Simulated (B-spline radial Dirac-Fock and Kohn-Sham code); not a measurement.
**Energy-loss ionisation edge O2 of Hs**

System: atomic hassium, [Rn] 5f14 6d6 7s2 (predicted ground configuration). Model: the first Born approximation with generalised oscillator strengths from a Dirac-Hartree-Slater potential (longitudinal and transverse terms; continuum final states only, so no white lines or fine structure). Program: a radial atomic solver. The edge is taken at 554.2 eV (orbital energy of the model).

Generalised oscillator strength df/dE of the whole subshell in 10⁻³ per eV, against momentum transfer:

```
q (1/a₀)  15 eV above  30 eV above  65 eV above  200 eV above
  0.0400        0.639        0.606        0.474         0.252
  0.0527        0.639        0.606        0.475         0.252
  0.0695        0.639        0.606        0.475         0.252
  0.0916        0.640        0.606        0.476         0.253
   0.121        0.640        0.607        0.477         0.253
   0.159        0.641        0.608        0.479         0.254
   0.210        0.644        0.610        0.482         0.255
   0.277        0.650        0.616        0.488         0.257
   0.365        0.662        0.627        0.499         0.261
   0.481        0.683        0.648        0.517         0.268
   0.634        0.718        0.685        0.548         0.279
   0.836        0.777        0.748        0.603         0.300
    1.10        0.876        0.856        0.698         0.339
    1.45         1.04         1.03        0.866         0.412
    1.91         1.28         1.31         1.15         0.553
    2.52         1.59         1.70         1.60         0.831
    3.33         1.85         2.07         2.15          1.34
    4.39         1.77         2.09         2.43          2.04
    5.78         1.20         1.50         1.95          2.37
    7.62        0.534        0.683        0.974          1.68
    10.0        0.128        0.172        0.272         0.638
    13.2      0.00695       0.0119       0.0274         0.108
    17.5      0.00218      0.00240      0.00323       0.00944
    23.0     0.000982      0.00119      0.00140       0.00217
    30.3     0.000160     0.000240     0.000303      0.000469
    40.0     3.50e-05     4.64e-05     5.49e-05      7.14e-05
```

As q goes to zero the values tend to the optical oscillator strength. At 200 eV above the edge the largest value on this grid is at q = 5.78 per a₀; a free electron at rest would take up the loss of 754 eV at q = 7.45 per a₀, where the Bethe ridge forms once the loss is well above the edge energy.

Values without a named source are computed, but for edge energies of neutral atoms, which are taken from tables.
